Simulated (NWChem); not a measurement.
|  | SMILES | formula | geometry optimised at |
|---|---|---|---|
| A | C=C1OCC1=O | C4H4O2 | B3LYP/6-31G* (spherical d) |
| B | [O]([SnH])C | CH4OSn, singlet | PBE0/def2-SVP |
| C | [Cl][Sn][NH2] | SnNH2Cl, singlet | PBE-D3(BJ)/def2-SVP |
| D | CO[Si@H](O)Cl | CH5ClO2Si | PBE-D3(BJ)/def2-SVP |

### Question
Rank by dipole moment, lowest first, as NWChem gives it at PBE/def2-SVP; def2 core potentials past Kr. Flexible species stand in one conformer each, which need not be the lowest.

### Answer
B (0.66 D), A (1.12 D), D (1.71 D), C (3.13 D)
